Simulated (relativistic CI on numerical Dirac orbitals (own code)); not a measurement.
# Electric-dipole transitions in Sg XXXIX

Computed by Dirac-Coulomb-Breit CI, orbitals from a KLI potential per configuration, a model potential for QED, unscaled Slater integrals (own radial code, finite nucleus).

Configurations in the expansion (outside the closed core [Kr] 4d10 4f14): 5s2 5p6, 5s2 5p5 5d, 5s2 5p5 5f, 5s 5p6 5d, 5s2 5p5 5g, 5s 5p6 5f, 5s2 5p5 6s, 5s 5p6 5g, 5p6 5d2, 5p5 5d3, 5p5 5d2 5f, 5p5 5d2 5g, 5p5 5d2 6s. Double excitations out of closed p, d and f shells are left out; levels of such configurations are missing from the list, as are those of other unlisted configurations, and high levels can miss mixing partners.

```tsv
λ vac (nm)	Lower	Upper	A (s⁻¹)	E lower (10³ cm⁻¹)	E upper (10³ cm⁻¹)
2.8467	5s2 5p6 1S_0 [1]	5s2 5p5 6s 1P°_1 [25]	3.57e+12	0.0	3512.9
3.6759	5s2 5p6 1S_0 [1]	5s2 5p5 5d 1P°_1 [11]	5.81e+12	0.0	2720.4
3.6862	5p6 5d2 1G_4 [59]	5p5 5d3 1G°_4 [174]	6.33e+12	7275.3	9988.1
4.2602	5s2 5p5 5d 1D°_2 [7]	5s 5p6 5d 1D_2 [27]	1.65e+12	1423.7	3771.0
4.3053	5s2 5p5 5d 3P°_1 [3]	5s 5p6 5d 3D_1 [23]	2.10e+12	1175.3	3498.1
4.3057	5s2 5p5 5d 3F°_3 [4]	5s 5p6 5d 3D_2 [24]	2.65e+12	1189.7	3512.2
4.3070	5s2 5p5 5g 3H°_6 [34]	5s 5p6 5g 3G_5 [52]	2.44e+12	4463.4	6785.2
4.3115	5s2 5p5 5f 3G_5 [18]	5s 5p6 5f 3F°_4 [44]	2.39e+12	3006.0	5325.4
4.3142	5s2 5p5 5f 3G_4 [16]	5s 5p6 5f 3F°_3 [43]	2.43e+12	2960.3	5278.2
4.3170	5s2 5p5 5d 3F°_4 [6]	5s 5p6 5d 3D_3 [26]	2.37e+12	1406.7	3723.2
4.4154	5s2 5p5 5d 3D°_3 [8]	5s 5p6 5d 3D_3 [26]	1.16e+12	1458.4	3723.2
5.6079	5s2 5p5 5d 3F°_2 [10]	5s2 5p5 5f 3G_3 [28]	1.39e+12	2601.8	4385.0
5.6204	5s2 5p5 5d 3D°_2 [5]	5s2 5p5 5f 3F_3 [17]	1.11e+12	1198.4	2977.6
5.6431	5s2 5p5 5d 3P°_1 [3]	5s2 5p5 5f 3D_2 [15]	7.42e+11	1175.3	2947.4
5.6477	5s2 5p5 5d 3F°_3 [4]	5s2 5p5 5f 3G_4 [16]	1.37e+12	1189.7	2960.3
5.6624	5s 5p6 5d 3D_2 [24]	5s 5p6 5f 3F°_3 [43]	1.44e+12	3512.2	5278.2
5.8497	5s2 5p5 5d 1P°_1 [11]	5s2 5p5 5f 3F_2 [29]	1.19e+12	2720.4	4429.9
6.2172	5s2 5p5 5d 3P°_2 [12]	5s2 5p5 5f 3D_3 [32]	1.24e+12	2849.9	4458.3
6.2414	5s 5p6 5d 3D_3 [26]	5s 5p6 5f 3F°_4 [44]	1.13e+12	3723.2	5325.4
6.2529	5s2 5p5 5d 3F°_4 [6]	5s2 5p5 5f 3G_5 [18]	1.12e+12	1406.7	3006.0
6.2545	5s2 5p5 5d 1D°_2 [7]	5s2 5p5 5f 1F_3 [19]	9.02e+11	1423.7	3022.5
6.2681	5s2 5p5 5d 3F°_3 [13]	5s2 5p5 5f 3G_4 [33]	1.12e+12	2864.1	4459.5
6.2821	5s2 5p5 5d 3D°_3 [8]	5s2 5p5 5f 3F_4 [20]	1.02e+12	1458.4	3050.2
6.3243	5s2 5p6 1S_0 [1]	5s2 5p5 5d 1P°_1 [9]	1.80e+12	0.0	1581.2
6.6366	5s2 5p5 5f 3G_4 [16]	5s2 5p5 5g 3H°_5 [35]	8.86e+11	2960.3	4467.1
6.6954	5s2 5p5 5d 1P°_1 [9]	5s2 5p5 5f 1D_2 [21]	7.26e+11	1581.2	3074.8
6.8615	5s2 5p5 5f 3G_5 [18]	5s2 5p5 5g 3H°_6 [34]	8.39e+11	3006.0	4463.4
6.8667	5s2 5p5 5f 3D_3 [32]	5s2 5p5 5g 3F°_4 [47]	9.44e+11	4458.3	5914.6
6.8708	5s2 5p5 5f 3G_4 [33]	5s2 5p5 5g 3H°_5 [48]	8.37e+11	4459.5	5914.9
6.8747	5s2 5p5 5f 3F_4 [20]	5s2 5p5 5g 3G°_5 [38]	7.99e+11	3050.2	4504.8
```

Terms are leading LS components. Brackets give the number of a level in order of energy, since labels repeat. The list gives strong lines, with weight on those to low levels, without lines whose two gauges differ by over a factor of 2.5, among the lowest 200 of 1252 levels, so that lines to higher ones, which can be the strongest, are missing. Levels whose partners in the same complex of configurations lie outside the list can be far off, and so can their lines. Rates are taken at the computed energies, electric ones in the length gauge.

At this charge energies of transitions that change n are usually good to better than 1 %, and those within a shell (Δn = 0) to a few per cent.

LS names give the leading component of a level, which can be under half, so a name can repeat, a term be missing and a line seem to break the LS rules.

Cost: the run behind this took 1 s (wall time) on one thread of Intel Xeon 6975P-C (Granite Rapids). The host was shared with other jobs.
